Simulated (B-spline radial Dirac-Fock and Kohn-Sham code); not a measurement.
Auger decay of the 4d5/2 hole in Fr

System: the free francium atom, configuration 1s2 2s2 2p6 3s2 3p6 3d10 4s2 4p6 4d10 4f14 5s2 5p6 5d10 6s2 6p6 7s1.

Method: a relativistic independent-particle model: LDA orbitals of the hole state, radiative multipoles to third order, Auger rates from the Coulomb interaction with a continuum orbital, Dirac-Fock energies. Computed with a radial B-spline solver. Kinetic energies are configuration averages from the vacuum level; the two-hole energies are estimated from single-hole states.

```
transition  kinetic energy (eV)  width (meV)  share (%)
   N5-N6N7                21.66         84.5        1.4
   N5-N7N7                29.98          199        3.2
   N5-N7O1                55.12          715       11.5
   N5-N7O2                112.0          751       12.1
   N5-N6O3                141.8          102        1.6
   N5-N7O3                149.3          730       11.8
   N5-N6O5                233.4          646       10.4
   N5-N7O4                235.4          648       10.5
   N5-N7O5                240.9         1200       19.3
   N5-O1O5                256.5         87.7        1.4
   N5-N7P1                    –          122        2.0
   N5-N7P2                290.9          100        1.6
   N5-N7P3                296.8         91.4        1.5
   N5-O3O5                349.7         89.8        1.4
   N5-O4O5                433.2         82.6        1.3
   N5-O5O5                438.5         92.2        1.5
```

A dash stands for an energy that rests on an unreliable hole state.

Coster-Kronig rates are the weakest part of this model and often come out 1.5 to 2.5 times too large. The listed channels hold 93 % of the non-radiative rate. Summed by principal shells, of 6.20 eV in all: NNO 80.1 %, NOO 8.6 %, NNP 5.5 %, NNN 4.9 %, NOP 0.7 %.
